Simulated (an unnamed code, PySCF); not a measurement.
Lewis adduct: BFH2 (SMILES BF) (first 4 atoms) with NH3 (SMILES N); geometry from B3LYP-D3(BJ)/def2-TZVP, rigid monomers moved along the line of their centres of mass till B1···N5 is 1.52 Å.
(charge 0, multiplicity 1):
| atom | x (Å) | y (Å) | z (Å) |
|---|---|---|---|
| B | -0.1265 | -0.3731 | 1.4373 |
| F | 0.9369 | 0.3792 | 0.9221 |
| H | -1.2210 | 0.0935 | 1.2095 |
| H | -0.0257 | -1.5662 | 1.2531 |
| N | 0.0908 | -0.1772 | 2.9308 |
| H | 0.0406 | 0.8063 | 3.1849 |
| H | 0.9980 | -0.5328 | 3.2217 |
| H | -0.6335 | -0.6812 | 3.4344 |

Monomers are frozen at their geometry in the pair; levels with a basis set take the counterpoise correction. Rows marked so take none.

Rows in 3-21G carry no dispersion term and start afresh at each structure.

The values were computed with the unnamed code; PySCF for 3-21G rows, the dispersion terms. Each number belongs to the level named beside it.

Question: One of these levels gives -142.6 kJ/mol for the interaction energy. Which one is it?
A) B3LYP/3-21G (no counterpoise)
B) PBE-D3(BJ)/def2-TZVPPD
C) HF/aug-cc-pVTZ

Answer: B, PBE-D3(BJ)/def2-TZVPPD. The others give -117.6 (HF/aug-cc-pVTZ), -185.3 (B3LYP/3-21G (no counterpoise))
